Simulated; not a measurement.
Born–Oppenheimer molecular dynamics of CH$_{7}$BClNO (12 atoms, charge 0, multiplicity 1). It starts at the highest image of a converged band, a first-order saddle point between two minima.

Level of theory: RKS r2SCAN/def2-SVP.

```
ensemble                      : NVE (velocity Verlet)
time step                     : 0.5 fs
steps asked                   : 200
starting velocities drawn for : 300 K
seed                          : 5376
```

Frames 5 fs apart, positions in Å, forces in eV/Å.

Velocities at 10 fs (Å/ps):

```
B -2.69 6.62 1.47
N -0.95 -0.84 5.12
H 14.42 -8.95 -8.08
H 9.95 -10.74 2.89
O 0.81 0.15 -2.08
H 0.17 6.48 -3.47
C 0.87 0.27 -1.97
H 11.02 -19.67 4.12
H -2.07 10.81 1.62
H 2.20 18.48 18.75
Cl 0.67 -2.01 -1.45
H -40.44 9.29 4.60
```

```xyz
12
Properties=species:S:1:pos:R:3:forces:R:3 time_fs=10 energy_less_start_eV=0.125 T=204
B 0.030 0.014 0.198 -0.61 0.24 0.46
N -0.086 0.154 1.745 1.47 1.15 0.36
H -0.874 -0.197 2.260 -0.61 -0.45 0.14
H 0.798 -0.060 2.228 -0.26 -0.28 -0.11
O 1.224 -0.485 -0.194 0.46 0.04 -0.04
H 1.343 -0.448 -1.153 -0.03 -0.07 0.17
C -1.300 -0.099 -0.593 0.13 0.77 -1.40
H -1.733 -1.084 -0.722 -0.04 -0.86 0.33
H -2.105 0.571 -0.286 -0.07 0.26 0.20
H -1.046 0.186 -1.642 -0.23 0.11 0.29
Cl 0.260 2.553 0.397 -0.03 -0.39 -0.04
H -0.074 1.275 1.734 -0.17 -0.51 -0.36
12
Properties=species:S:1:pos:R:3:forces:R:3 time_fs=15 energy_less_start_eV=0.123 T=205
B 0.015 0.048 0.209 0.80 0.01 -0.17
N -0.078 0.160 1.772 -1.57 -0.30 0.16
H -0.887 -0.310 2.246 0.84 0.26 -0.65
H 0.792 -0.111 2.219 0.33 0.26 0.26
O 1.229 -0.482 -0.203 -0.56 0.41 0.77
H 1.340 -0.424 -1.156 -0.02 -0.05 -0.16
C -1.302 -0.095 -0.608 -0.52 -0.03 0.17
H -1.655 -1.173 -0.669 0.21 1.02 -0.02
H -2.095 0.604 -0.266 0.07 -0.51 0.07
H -1.048 0.291 -1.597 -0.10 -0.22 -0.58
Cl 0.263 2.541 0.390 -0.19 -0.59 -0.14
H -0.250 1.238 1.731 0.71 -0.25 0.28
12
Properties=species:S:1:pos:R:3:forces:R:3 time_fs=20 energy_less_start_eV=0.115 T=212
B 0.016 0.085 0.216 1.11 0.44 -0.77
N -0.083 0.161 1.799 0.94 -0.87 -0.97
H -0.818 -0.415 2.154 -0.84 -0.53 0.53
H 0.814 -0.099 2.241 -0.37 0.49 -0.15
O 1.226 -0.475 -0.203 -0.67 0.48 0.55
H 1.326 -0.415 -1.164 -0.07 -0.06 0.21
C -1.307 -0.084 -0.624 1.15 1.61 0.10
H -1.557 -1.129 -0.619 -0.54 -0.92 -0.37
H -2.093 0.551 -0.221 -0.52 -0.02 0.12
H -1.083 0.334 -1.638 -0.27 -0.60 0.36
Cl 0.265 2.526 0.382 -0.17 -0.78 -0.16
H -0.291 1.182 1.787 0.26 0.75 0.55
12
Properties=species:S:1:pos:R:3:forces:R:3 time_fs=25 energy_less_start_eV=0.026 T=281
B 0.039 0.131 0.209 0.04 1.03 -0.27
N -0.087 0.150 1.813 -1.07 0.15 -0.53
H -0.813 -0.552 2.120 0.83 1.09 0.08
H 0.810 -0.006 2.259 0.39 -0.43 0.13
O 1.215 -0.460 -0.193 0.04 0.23 0.45
H 1.301 -0.421 -1.152 0.04 -0.09 -0.07
C -1.298 -0.054 -0.633 -0.47 -0.96 1.50
H -1.544 -1.167 -0.645 0.15 0.92 -0.10
H -2.170 0.470 -0.168 0.40 -0.16 -0.44
H -1.172 0.271 -1.660 -0.02 0.24 -0.47
Cl 0.266 2.505 0.372 -0.06 -0.87 -0.04
H -0.266 1.215 1.948 -0.26 -1.15 -0.25
12
Properties=species:S:1:pos:R:3:forces:R:3 time_fs=30 energy_less_start_eV=-0.045 T=336
B 0.063 0.200 0.195 -1.05 1.54 0.03
N -0.094 0.139 1.817 2.17 -0.15 -0.71
H -0.733 -0.545 2.146 -0.96 -0.89 0.60
H 0.831 0.013 2.270 -0.38 -0.37 -0.45
O 1.204 -0.442 -0.178 0.71 -0.05 0.06
H 1.283 -0.446 -1.140 0.07 -0.08 0.02
C -1.292 -0.034 -0.621 0.23 0.11 -0.72
H -1.518 -1.092 -0.694 0.07 -1.01 0.20
H -2.200 0.380 -0.188 -0.28 0.61 0.14
H -1.265 0.241 -1.715 0.20 0.30 0.94
Cl 0.266 2.478 0.363 0.05 -1.10 -0.19
H -0.310 1.085 2.081 -0.83 1.09 0.08
12
Properties=species:S:1:pos:R:3:forces:R:3 time_fs=35 energy_less_start_eV=-0.193 T=451
B 0.066 0.300 0.182 -0.77 0.70 0.20
N -0.085 0.128 1.814 -2.12 0.12 1.06
H -0.731 -0.603 2.233 0.84 0.55 -1.04
H 0.829 -0.048 2.217 0.50 0.22 0.19
O 1.203 -0.424 -0.162 0.28 0.38 0.02
H 1.280 -0.489 -1.123 0.04 -0.01 0.13
C -1.288 -0.019 -0.613 -0.93 -0.99 0.80
H -1.460 -1.138 -0.696 0.25 0.71 0.30
H -2.241 0.394 -0.199 0.55 -0.05 0.06
H -1.314 0.294 -1.644 0.36 0.52 -0.82
Cl 0.266 2.444 0.352 0.06 -1.21 -0.30
H -0.481 1.041 2.185 0.95 -0.93 -0.59
12
Properties=species:S:1:pos:R:3:forces:R:3 time_fs=40 energy_less_start_eV=-0.317 T=547
B 0.053 0.415 0.172 0.10 -0.82 0.18
N -0.092 0.116 1.822 1.39 -0.37 -0.84
H -0.641 -0.647 2.152 -0.74 -1.31 -0.13
H 0.867 -0.055 2.172 -0.43 0.51 -0.06
O 1.205 -0.399 -0.143 -0.44 1.05 0.44
H 1.286 -0.535 -1.091 -0.02 0.07 -0.13
C -1.296 -0.015 -0.600 0.61 1.57 -0.86
H -1.362 -1.101 -0.641 -0.19 -0.44 -0.15
H -2.204 0.420 -0.182 -0.39 -0.01 0.34
H -1.282 0.425 -1.650 0.12 -0.68 0.83
Cl 0.267 2.401 0.339 0.10 -0.97 -0.35
H -0.511 0.925 2.214 -0.11 1.40 0.74
12
Properties=species:S:1:pos:R:3:forces:R:3 time_fs=45 energy_less_start_eV=-0.262 T=504
B 0.041 0.511 0.168 0.36 -2.50 0.47
N -0.096 0.101 1.825 -0.94 0.43 0.08
H -0.603 -0.816 1.987 0.66 1.44 -0.05
H 0.872 0.029 2.134 0.22 -0.29 0.10
O 1.201 -0.360 -0.121 -0.49 1.19 0.02
H 1.284 -0.562 -1.063 -0.11 0.20 0.19
C -1.296 0.012 -0.593 0.34 0.36 1.69
H -1.297 -1.103 -0.610 -0.24 0.50 -0.20
H -2.211 0.427 -0.110 0.16 -0.32 -0.29
H -1.224 0.450 -1.566 -0.25 0.09 -1.31
Cl 0.269 2.353 0.323 0.23 0.23 -0.29
H -0.494 0.940 2.322 0.07 -1.32 -0.40
12
Properties=species:S:1:pos:R:3:forces:R:3 time_fs=50 energy_less_start_eV=-0.232 T=480
B 0.036 0.554 0.173 0.16 -2.95 0.56
N -0.101 0.093 1.823 1.73 1.12 -0.99
H -0.497 -0.815 1.826 -0.65 -1.18 0.49
H 0.885 0.061 2.105 -0.12 -0.37 -0.09
O 1.191 -0.303 -0.096 -0.10 0.78 0.14
H 1.260 -0.550 -1.021 -0.06 0.10 -0.18
C -1.288 0.053 -0.568 0.50 0.57 -1.10
H -1.286 -1.046 -0.623 -0.10 -0.14 -0.02
H -2.214 0.380 -0.086 -0.32 0.22 -0.18
H -1.226 0.441 -1.639 -0.44 -0.36 1.01
Cl 0.272 2.307 0.306 0.41 1.85 -0.18
H -0.514 0.785 2.413 -1.01 0.37 0.55
12
Properties=species:S:1:pos:R:3:forces:R:3 time_fs=55 energy_less_start_eV=-0.181 T=441
B 0.034 0.535 0.191 -0.53 -1.27 0.78
N -0.093 0.097 1.812 -1.18 -1.30 0.76
H -0.455 -0.891 1.769 0.41 1.01 0.24
H 0.896 0.018 2.077 -0.22 0.19 0.33
O 1.180 -0.236 -0.071 0.95 -0.53 -0.57
H 1.222 -0.510 -0.994 0.04 0.06 0.04
C -1.274 0.101 -0.555 -1.18 -1.31 0.22
H -1.300 -1.005 -0.640 -0.01 -0.09 0.22
H -2.256 0.369 -0.110 0.33 0.24 -0.03
H -1.316 0.390 -1.590 0.06 0.68 -0.88
Cl 0.278 2.272 0.287 0.46 2.72 -0.07
H -0.670 0.615 2.527 0.88 -0.38 -1.04
12
Properties=species:S:1:pos:R:3:forces:R:3 time_fs=60 energy_less_start_eV=-0.017 T=314
B 0.020 0.489 0.226 -0.88 1.00 0.50
N -0.095 0.084 1.807 0.07 -1.31 -0.01
H -0.368 -0.882 1.758 -0.18 -1.14 -0.18
H 0.873 0.017 2.119 0.16 0.49 0.38
O 1.183 -0.177 -0.054 1.72 -1.70 -0.88
H 1.194 -0.459 -0.974 0.18 -0.03 -0.06
C -1.280 0.127 -0.547 -1.41 -1.59 -1.56
H -1.323 -0.992 -0.618 -0.18 0.22 0.00
H -2.252 0.418 -0.130 -0.03 0.23 0.42
H -1.390 0.450 -1.625 0.61 0.02 0.81
Cl 0.287 2.256 0.268 0.23 2.60 0.12
H -0.724 0.429 2.507 -0.30 1.20 0.46
12
Properties=species:S:1:pos:R:3:forces:R:3 time_fs=65 energy_less_start_eV=-0.188 T=446
B -0.011 0.461 0.270 0.17 1.14 -0.60
N -0.102 0.045 1.808 -0.23 -1.52 1.60
H -0.290 -0.987 1.735 0.14 0.90 0.42
H 0.850 0.121 2.232 -0.63 0.07 -0.49
O 1.209 -0.141 -0.050 0.79 -1.60 -0.49
H 1.206 -0.414 -0.970 0.17 -0.02 -0.18
C -1.313 0.125 -0.559 -0.67 -0.45 1.06
H -1.392 -0.966 -0.597 -0.39 -0.48 -0.34
H -2.233 0.512 -0.070 0.18 -0.13 -0.05
H -1.341 0.538 -1.562 0.29 0.10 -0.50
Cl 0.298 2.257 0.250 -0.13 2.07 0.38
H -0.770 0.449 2.495 0.28 -0.06 -0.81
```

Of the whole run (100 fs, mean temperature of the second half 407 K): The conserved energy stayed within 0.16 meV per atom of its start (net change 0.12 meV per atom), so the integration is sound. The kinetic energy rose, since the run started high on the potential surface and went downhill. A run of 0.1 ps of so small a system gives no equilibrium averages. The orbitals stay closed-shell, which can raise the energy where a bond breaks towards radicals; this wasn't checked here.

The run took 5.9 min on 4 threads of Arm Neoverse V2, with other jobs on the host, peak memory 0.17 GiB.
